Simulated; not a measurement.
Ionisation ladder of rhenium, from Re66+ to Re74+. Each ion is in the ground configuration listed by NIST, and IE = E(next ion) - E(this ion), with E = 0 for the bare nucleus. All-electron calculation, scalar-relativistic Kohn-Sham, PBE, spin-unpolarised, spherical densities, point nucleus. Program: a radial shooting solver on a logarithmic mesh with Libxc functionals.

| species | configuration | E (hartree) | IE, Delta-SCF (eV) | -e(HOMO) (eV) | HOMO | <r> HOMO (bohr) | IE, NIST (eV) | kind | error (eV) |
|---|---|---|---|---|---|---|---|---|---|
| Re66+ | [He] 2s2 2p5 | -10785.8230 | 16878.7 | 16709.7 | 2p | 0.0666 | 16410 | theory | +468.7 |
| Re67+ | [He] 2s2 2p4 | -10165.5419 | 17232.4 | 17062.1 | 2p | 0.0662 | 16780 | theory | +452.4 |
| Re68+ | [He] 2s2 2p3 | -9532.2614 | 17587.5 | 17416.1 | 2p | 0.0658 | 17120 | theory | +467.5 |
| Re69+ | [He] 2s2 2p2 | -8885.9321 | 17943.3 | 17771.2 | 2p | 0.0654 | 19000 | theory | -1056.7 |
| Re70+ | [He] 2s2 2p1 | -8226.5288 | 18298.7 | 18126.5 | 2p | 0.0651 | 19420 | theory | -1121.3 |
| Re71+ | [He] 2s2 | -7554.0626 | 20030 | 19880.3 | 2s | 0.0731 | 19950 | theory | +79.8 |
| Re72+ | [He] 2s1 | -6817.9803 | 20330 | 20185 | 2s | 0.0728 | 20297.4 | theory | +32.6 |
| Re73+ | [He] | -6070.8669 | 81996 | 81350 | 1s | 0.0179 | 81556.6 | theory | +439.2 |
| Re74+ | 1s1 | -3057.5783 | 83201 | 82631 | 1s | 0.0179 | 83162.4 | theory | +38.5 |

Reference values: NIST Atomic Spectra Database (exp. = measured, semi-emp. = semi-empirical, theory = theoretical value adopted there). The ionisation energy per charge of the ion left behind rises most, in proportion, at Re73+ ([He]), from 278.49 to 1108.1 eV. Spin polarisation and multiplet splitting are left out, so open shells lie too high by an amount that depends on their filling. Spin-orbit splitting is averaged out at the scalar-relativistic level. Nuclear size, the Breit interaction and QED, all absent here, shift the 1s and 2s values of heavy ions.

Beside tabulated values, note that spin-unpolarised runs miss the spin-polarisation part of the exchange energy of open shells.

Cost: 9 timed runs behind this took 0.02 to 0.05 s of wall time each (median 0.04 s), on one thread (processor not recorded).
